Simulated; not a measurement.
Reactions of `FB(F)S`.

Computed with an electronic-structure code on PBE0-D4/def2-TZVP structures; ΔE is electronic, products minus reactants. CCSD(T)/CBS is the MP2 limit (def2-TZVPP, def2-QZVPP) plus CCSD(T) − MP2 in def2-TZVPP, frozen cores. Small cases extrapolate CCSD(T) itself. DFT in def2-TZVPP. B3LYP here is the variant with VWN-RPA as its local correlation; programs differ in this. No spin–orbit coupling; open shells (•) take unrestricted orbitals. One conformer a species, not always the lowest.

```csv
reaction,CCSD/CBS(def2) (eV),B3LYP-D4 (eV),CCSD(T)/CBS(def2) (eV)
`FB(F)S` + `CN[Si](F)(F)F` → `CNB(F)S` + silicon tetrafluoride,-0.52,-0.44,-0.52
`FB(F)S` + H–F → boron trifluoride + H₂S,-0.86,-0.84,-0.80
`FB(F)S` + `COC=C=N` → `COB(F)S` + `N=C=CF`,0.38,0.36,0.38
`FB(F)S` + `CS[SiH](O)O` → `CSB(F)F` + `O[SiH](O)S`,-0.03,-0.02,-0.02
`FB(F)S` + dimethylamine → `CN(C)B(F)S` + H–F,0.16,0.21,0.12
`FB(F)S` + silanol → `FB(S)O[SiH3]` + H–F,0.06,0.09,0.05
`FB(F)S` + CH₃SH → `CSB(F)F` + H₂S,-0.05,-0.06,-0.06
`FB(F)S` → `F[B]F`• + `[SH]`•,4.64,4.58,4.75
```

Largest T1 diagnostic: 0.015, for `F[B]F`•.

Extrapolated directly: `FB(F)S` + H–F → boron trifluoride + H₂S; `FB(F)S` → `F[B]F`• + `[SH]`•.

Wall-clock times of runs on species here: PBE0-D4/def2-TZVP vibrational analysis (16 runs), 1.2 s to 3 min each. They ran on 2 to 4 threads of various AMD EPYC, Arm Neoverse and Intel Xeon processors (where recorded), plus one NVIDIA H100 GPU for one of the runs. Some shared hosts and GPUs; development build.
